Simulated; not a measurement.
The numbers below are computed, except where a source is named.
Q: Species: Es. Configuration: [Rn] 5f11 7s2. Level of theory: scalar-relativistic Kohn-Sham, LDA (Slater exchange, Perdew-Zunger correlation), spin-polarised, spherical densities, finite nucleus; open shells are filled with parallel spins first (spin-orbit coupling, left out, can overturn this in heavy ions); Fermi nuclear charge, rms radius 5.85 fm (estimated from 0.836 A^(1/3) + 0.57 fm) (a radial shooting solver on a logarithmic mesh with Libxc functionals). Some entries of the table are withheld. Estimate them.

orbital,occ.,eigenvalue (hartree),<1/r> (bohr^-1)
1s down,1,-5104.007,140.7
1s up,1,-5104.007,140.7
2s up,1,-982.3048,33.23
2s down,1,-982.3039,33.23
2p up,3,-793.7271,26.55
2p down,3,-793.7262,26.55
3s up,1,-253.6988,12.16
3s down,1,-253.6845,12.16
3p up,3,-202.2236,10.31
3p down,3,-202.2086,10.31
3d up,5,-162.3940,9.473
3d down,5,-162.3818,9.473
4s up,1,-67.25289,5.330
4s down,1,-67.24238,5.330
4p up,3,-50.48357,4.591
4p down,3,-50.47381,4.591
4d up,5,-35.32735,4.143
4d down,5,-35.31660,4.143
4f up,7,-19.89069,3.805
4f down,7,-19.87578,3.805
5s up,1,-15.40233,2.466
5s down,1,-15.35862,2.468
5p up,3,-10.02514,2.098
5p down,3,-9.97157,2.100
5d up,5,-4.86106,1.759
5d down,5,-4.80048,1.761
6s up,1,-2.16263,1.042
6s down,1,-2.11072,1.037
6p up,3,-0.92701,(1)
6p down,3,-0.89069,(2)
5f up,7,(3),1.176
7s up,1,-0.15697,(4)
7s down,1,-0.15235,(5)
5f down,4,(6),1.162

A: 
(1) 6p up <1/r> (bohr^-1): 0.7948
(2) 6p down <1/r> (bohr^-1): 0.7869
(3) 5f up eigenvalue (hartree): -0.19883
(4) 7s up <1/r> (bohr^-1): 0.3265
(5) 7s down <1/r> (bohr^-1): 0.3217
(6) 5f down eigenvalue (hartree): -0.14299

Run time: the calculation behind this took 0.34 s (wall time) on one thread of Arm Neoverse V2. The host was shared with other jobs.
